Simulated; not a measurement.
Species: neutral cerium. Configuration: [Xe] 4f1 5d1 6s2.

Calculated with a radial shooting solver on a logarithmic mesh with Libxc functionals: Dirac Kohn-Sham, PBE, spin-unpolarised, spherical densities, point nucleus; open shells fill j = l - 1/2 first.

Energy parts (hartree):
part                       energy
total                  -8865.1947
kinetic                 9511.9492
electron-nucleus      -21594.3362
Hartree                 3427.2463
exchange-correlation    -210.0540

Orbitals (lengths in bohr, moments of r in powers of bohr; r(max) is where P^2 peaks):
| orbital | occ. | eigenvalue (hartree) | r(max) | <1/r> | <r^2> | small-component weight |
|---|---|---|---|---|---|---|
| 1s1/2 | 2 | -1478.641 | 0.01574 | 63.36 | 0.0008207 | 4.61e-02 |
| 2s1/2 | 2 | -236.6464 | 0.08921 | 14.93 | 0.01300 | 1.00e-02 |
| 2p1/2 | 2 | -223.4153 | 0.06798 | 14.91 | 0.009534 | 1.00e-02 |
| 2p3/2 | 4 | -207.0029 | 0.07324 | 13.51 | 0.01080 | 9.44e-03 |
| 3s1/2 | 2 | -50.95431 | 0.2548 | 5.389 | 0.08862 | 3.07e-03 |
| 3p1/2 | 2 | -45.35443 | 0.2416 | 5.302 | 0.08352 | 3.01e-03 |
| 3p3/2 | 4 | -42.12908 | 0.2530 | 4.952 | 0.09106 | 2.84e-03 |
| 3d3/2 | 4 | -32.34431 | 0.2034 | 4.816 | 0.07457 | 2.72e-03 |
| 3d5/2 | 6 | -31.65177 | 0.2066 | 4.728 | 0.07671 | 2.67e-03 |
| 4s1/2 | 2 | -10.30749 | 0.5934 | 2.233 | 0.4583 | 9.45e-04 |
| 4p1/2 | 2 | -8.22801 | 0.6028 | 2.129 | 0.4897 | 8.79e-04 |
| 4p3/2 | 4 | -7.53542 | 0.6271 | 2.014 | 0.5309 | 8.25e-04 |
| 4d3/2 | 4 | -4.12298 | 0.6480 | 1.796 | 0.6331 | 6.80e-04 |
| 4d5/2 | 6 | -4.00165 | 0.6559 | 1.768 | 0.6497 | 6.66e-04 |
| 4f5/2 | 1 | -0.20110 | 0.7059 | 1.213 | 1.612 | 3.41e-04 |
| 4f7/2 | 0 | -0.18893 | 0.7106 | 1.202 | 1.654 | 3.36e-04 |
| 5s1/2 | 2 | -1.48713 | 1.373 | 0.8757 | 2.591 | 2.10e-04 |
| 5p1/2 | 2 | -0.92107 | 1.501 | 0.7727 | 3.293 | 1.67e-04 |
| 5p3/2 | 4 | -0.82031 | 1.567 | 0.7318 | 3.622 | 1.53e-04 |
| 5d3/2 | 1 | -0.11554 | 2.140 | 0.4542 | 10.32 | 6.10e-05 |
| 5d5/2 | 0 | -0.10817 | 2.180 | 0.4432 | 10.85 | 5.83e-05 |
| 6s1/2 | 2 | -0.13701 | 3.751 | 0.2888 | 21.48 | 2.54e-05 |
| 6p1/2 | 0 | -0.05391 | 4.737 | 0.2179 | 37.67 | 1.40e-05 |
| 6p3/2 | 0 | -0.04734 | 4.964 | 0.2069 | 41.66 | 1.27e-05 |

The highest occupied level is 5d3/2 at -3.144 eV. The configuration is held as typed, so some empty levels lie below it. For comparison, the ionisation energy in NIST's Atomic Spectra Database is 5.539 eV (measured). In exact Kohn-Sham theory the highest level is minus the ionisation energy, but local and semilocal functionals leave it too shallow, through self-interaction and a potential that decays too fast; potentials with the right tail come closer.

Beside tabulated values, note that spin-unpolarised runs miss the spin-polarisation part of the exchange energy of open shells.

The run behind this took 0.18 s of wall time on one thread (processor not recorded).
